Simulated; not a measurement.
Consider the substitution at a C–Ga bond: `N=[CH][Ga]([F])[F]` + `NBO` → `N=COBN` + `[F][GaH][F]`.

Gas-phase electronic energies from the program, PBE0-D4/def2-TZVP geometries. CBS: MP2 limit from def2 TZ/QZ plus the TZ coupled-cluster correction, frozen cores. This one scheme is used for every species. Functionals use def2-TZVPP. B3LYP here is the variant with VWN-RPA as its local correlation; programs differ in this. HSE06 is defined as in plane-wave codes. For Ga outer-core shells are correlated without core-valence functions, which leaves a few kJ/mol of doubt a bond. Scalar relativity is left out up to krypton. Each species was taken in one conformer, which may not be the lowest.

`N=[CH][Ga]([F])[F]`:

Cartesian coordinates in Å:
```
N 1.341 0.872 -0.755
C 0.968 -0.131 -0.084
Ga -0.916 -0.433 0.417
F -2.060 0.776 -0.121
F -1.638 -1.731 1.325
H 0.572 1.496 -1.004
H 1.734 -0.849 0.222
```

`NBO`:

Cartesian coordinates in Å:
```
N 0.745 0.095 0.760
B -0.357 0.116 -0.098
O -0.305 -0.613 -1.257
H 1.577 -0.435 0.560
H 0.772 0.605 1.622
H -1.326 0.767 0.190
H -1.105 -0.535 -1.776
```

`N=COBN`:

Z-matrix (Å, degrees):
```
C
O 1 1.332
N 1 1.263 2 124.8
H 1 1.094 2 110.3 3 180.0
B 2 1.402 1 126.6 3 -0.0
H 3 1.015 1 110.1 2 180.0
N 5 1.383 2 123.5 1 0.0
H 5 1.194 2 114.5 1 -180.0
H 7 1.009 5 120.9 2 0.0
H 7 1.004 5 122.0 2 -180.0
```

`[F][GaH][F]`:

Cartesian coordinates in Å:
```
F -1.266 -0.091 -1.109
Ga 0.078 -0.067 -0.003
F -0.059 1.221 1.160
H 1.246 -1.063 -0.048
```

```tsv
level	ΔE (kcal/mol)
B3LYP-D4	-1.9
HSE06-D4	-2.4
```

(1) What does CCSD(T)/CBS give? (Estimate.)

Largest T1 diagnostic among the species: 0.015.

Answers

(1) Computed: -0.4 kcal/mol. The listed levels differ from it by -1.5, -2.0 kcal/mol.

From PBE to PBE0 (25 % exact exchange), in def2-TZVPP and without D4, ΔE moves by −1.0 kcal/mol. Leaving LDA and LC-ωPBE aside and taking each functional with its dispersion term where it has one, the values, not all of them listed here, spread over 3.1 kcal/mol, from B97M-V to BLYP-D4. LDA lies −5.1 kcal/mol from PBE without D4. In def2-TZVPP, CCSD(T) changes the Hartree–Fock value by +3.0 kcal/mol (the triples alone add −0.1 kcal/mol) and MP2 changes it by +2.9 kcal/mol.

CCSD(T)/CBS has its own doubt, a few kJ/mol and more with outer-core shells, so smaller differences from it don't rank the levels.

Wall-clock times of runs on species here (4 to 10 atoms): BLYP-D4/def2-TZVPP single point (4 runs), 0.6 to 2.9 s each; LC-wPBE/def2-TZVPP single point (4 runs), 0.65 to 3.4 s each; B3LYP-D4/def2-TZVPP single point (4 runs), 0.95 to 5.5 s each; B97M-V/def2-TZVPP single point (4 runs), 2 to 13 s each; CCSD(T)/def2-TZVPP single point (4 runs), 3.2 s to 2.9 min each; PBE0-D4/def2-TZVP vibrational analysis (4 runs), 9 s to 3 min each. They ran on 2 to 4 threads of Arm Neoverse V1 or Arm Neoverse V2 (where recorded). Some hosts were shared, so the times are rough. The program was a development build.
